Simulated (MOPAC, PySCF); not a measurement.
[W(OH)3(CH3)3], neutral singlet in the gas phase. 

Z-matrix (Å, degrees):
```
W
O 1 1.9108
H 2 0.9773 1 126.08
O 1 1.9108 2 99.28 3 98.25
H 4 0.9773 1 126.11 2 -160.62
O 1 1.9109 2 99.29 3 -160.68
H 6 0.9772 1 126.15 2 97.93
C 1 2.2062 2 110.47 3 -81.46
H 8 1.1048 1 116.83 2 95.25
H 8 1.1115 9 108.34 1 -129.57
H 8 1.1186 9 107.58 10 -116.55
C 1 2.2064 2 150.20 3 18.77
H 12 1.1048 1 116.84 2 -84.30
H 12 1.1115 13 108.33 9 -138.17
H 12 1.1186 13 107.59 14 -116.55
C 1 2.2066 2 76.70 3 -10.76
H 16 1.1048 1 116.85 2 -169.81
H 16 1.1115 17 108.33 13 -138.11
H 16 1.1186 17 107.59 18 -116.55
```
Charge 0, multiplicity 1.

All levels are single points at this geometry (BP86-D3(BJ)/def2-SVP); Pople sets use spherical d functions. Orbital energies aren't observables, and empty levels follow the basis.

PM6 in MOPAC gives dipole (D) = 0.94.

Question: Estimate the dipole (D) from each of these levels: PBE-D3(BJ)/def2-TZVP in PySCF; TPSSh-D3(BJ)/def2-TZVP in PySCF; B3LYP/6-311+G** (LANL2DZ on W) in PySCF; B3LYP/6-31G* (LANL2DZ on W) in PySCF; BP86/6-31G* (LANL2DZ on W) in PySCF; PBE/6-31G* (LANL2DZ on W) in PySCF; SVWN5/6-31G* (LANL2DZ on W) in PySCF; HF/6-31G* (LANL2DZ on W) in PySCF.

Answer: 
| level | dipole (D) |
|---|---|
| PBE-D3(BJ)/def2-TZVP in PySCF | 0.74 |
| TPSSh-D3(BJ)/def2-TZVP in PySCF | 0.84 |
| B3LYP/6-311+G** (LANL2DZ on W) in PySCF | 1.65 |
| B3LYP/6-31G* (LANL2DZ on W) in PySCF | 1.32 |
| BP86/6-31G* (LANL2DZ on W) in PySCF | 1.00 |
| PBE/6-31G* (LANL2DZ on W) in PySCF | 1.01 |
| SVWN5/6-31G* (LANL2DZ on W) in PySCF | 1.14 |
| HF/6-31G* (LANL2DZ on W) in PySCF | 2.28 |
